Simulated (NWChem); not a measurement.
AlH4OCl; SMILES of its parts O.[AlH2][Cl]

```xyz
7

Al     0.8383    -0.5079    -0.0063
H      1.5746    -0.8608    -1.3631
H      1.3565    -0.9988     1.4174
Cl    -0.2315     1.3775    -0.0027
O     -0.9035    -1.5125    -0.0677
H     -1.5695    -0.8031    -0.0957
H     -1.0957    -2.0516     0.7121
```
Atoms are numbered in this order, from 1.

Program: NWChem. Pople sets run with spherical d functions. Geometry: optimised at PBE0/def2-SVP. B3LYP is NWChem's, with the RPA form of VWN correlation. Vertical excitations in the gas phase; the lowest state need not have the same character in each row.

**Question.** Among these, which level gives the highest value of “lowest excitation, singlet (eV)”?
A. PBE/6-31G*, full TDDFT
B. CAM-B3LYP/6-31G*, full TDDFT
C. Hartree-Fock/6-31G*, TDHF
D. B3LYP/6-31G*, full TDDFT

**Answer.** C, Hartree-Fock/6-31G*, TDHF. Values: PBE/6-31G*, full TDDFT 5.41; B3LYP/6-31G*, full TDDFT 6.03; CAM-B3LYP/6-31G*, full TDDFT 6.56; Hartree-Fock/6-31G*, TDHF 7.94
